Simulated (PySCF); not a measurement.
This PySCF input asks for the NMR shieldings of SMILES C[Se][SiH2]c1ccccc1, C7H10SeSi; the geometry comes from GFN2-xTB.

```python
import basis_set_exchange as bse
import numpy as np
from pyscf import gto, dft
from pyscf.prop import nmr

atoms = """
C     4.071951   -0.847815    0.332745
Se    2.225711   -1.470632    0.311552
Si    1.259054    0.585536    0.116164
C    -0.594424    0.321055   -0.041134
C    -1.167634   -0.940507    0.067082
C    -2.534401   -1.114240   -0.050834
C    -3.350639   -0.019602   -0.281545
C    -2.793704    1.244122   -0.394659
C    -1.426760    1.410231   -0.273825
H     4.212095   -0.168803    1.168802
H     4.709996   -1.718686    0.448641
H     4.292138   -0.346091   -0.605081
H     1.602982    1.380560    1.302365
H     1.815750    1.248526   -1.069849
H    -0.528856   -1.798949    0.243043
H    -2.962581   -2.102306    0.034955
H    -4.419124   -0.149622   -0.372773
H    -3.426461    2.100298   -0.579166
H    -0.994895    2.396173   -0.363944
"""
names = dict.fromkeys(["C", "Se", "Si", "H"], "pcSseg-1")
basis = {el: gto.basis.parse(bse.get_basis(n, elements=[el], fmt="nwchem")) for el, n in names.items()}
mol = gto.M(atom=atoms, basis=basis, charge=0, verbose=0)
mf = dft.RKS(mol, xc="PBE0")
mf.grids.level = 2
mf.grids.alignment = dft.numint.BLKSIZE   # the property module wants whole blocks of grid points
mf.conv_tol = 1e-9
mf.kernel()

calc = nmr.RKS(mf)   # GIAO
C = mf.mo_coeff
Co = C[:, mf.mo_occ > 0]
resp = mf.gen_response(singlet=True, hermi=2)
def vind(x):   # induced exchange potential for any number of trial vectors
    d = np.einsum("pi,xij,qj->xpq", C, 2 * x.reshape(-1, C.shape[1], Co.shape[1]), Co, optimize=True)
    return np.einsum("xpq,pi,qj->xij", resp(d - d.transpose(0, 2, 1)), C, Co, optimize=True).ravel()
mo1, _ = nmr.rhf.solve_mo1(calc, with_cphf=vind)
sigma = calc.kernel(mo1)
for i, s in enumerate(sigma):   # ppm
    w = np.linalg.eigvalsh((s + s.T) / 2)
    print("%2d %-2s iso %8.1f  s11 %8.1f  s22 %8.1f  s33 %8.1f" % (i, mol.atom_pure_symbol(i), w.mean(), *w))
```

Problem. Give the expected output.

Solution. 
```
 0 C  iso    179.8  s11    171.9  s22    173.9  s33    193.7
 1 Se iso   2144.7  s11   1881.9  s22   1908.1  s33   2644.0
 2 Si iso    375.0  s11    327.4  s22    347.2  s33    450.3
 3 C  iso     53.4  s11    -45.4  s22     17.7  s33    187.9
 4 C  iso     45.7  s11    -70.5  s22     33.7  s33    173.8
 5 C  iso     53.3  s11    -59.0  s22     40.7  s33    178.3
 6 C  iso     51.0  s11    -60.4  s22     34.3  s33    179.2
 7 C  iso     54.2  s11    -57.7  s22     41.5  s33    178.7
 8 C  iso     47.2  s11    -68.6  s22     36.2  s33    174.0
 9 H  iso     29.6  s11     22.8  s22     27.1  s33     39.0
10 H  iso     29.8  s11     23.0  s22     26.8  s33     39.6
11 H  iso     29.6  s11     22.8  s22     27.1  s33     39.0
12 H  iso     26.2  s11     21.5  s22     25.1  s33     31.8
13 H  iso     26.2  s11     21.5  s22     25.3  s33     31.9
14 H  iso     24.1  s11     17.5  s22     22.1  s33     32.6
15 H  iso     24.1  s11     20.3  s22     24.1  s33     27.7
16 H  iso     24.0  s11     20.6  s22     24.7  s33     26.8
17 H  iso     24.0  s11     20.5  s22     24.6  s33     27.0
18 H  iso     23.9  s11     19.6  s22     22.9  s33     29.3
```

These numbers come from an equivalent density-fitted implementation of the same equations, which agrees with the script to about 0.01 ppm for H and up to a few tenths of a ppm for heavy atoms, so last digits may differ.

Relativistic effects, spin–orbit coupling among them, are left out; they matter for Se and for the light atoms bonded to it.

Size and cost of the density-fitted run: 234 basis functions, 2.1 min wall time on 1 thread of an Arm Neoverse N1, shared host; peak memory 1.1 GiB.
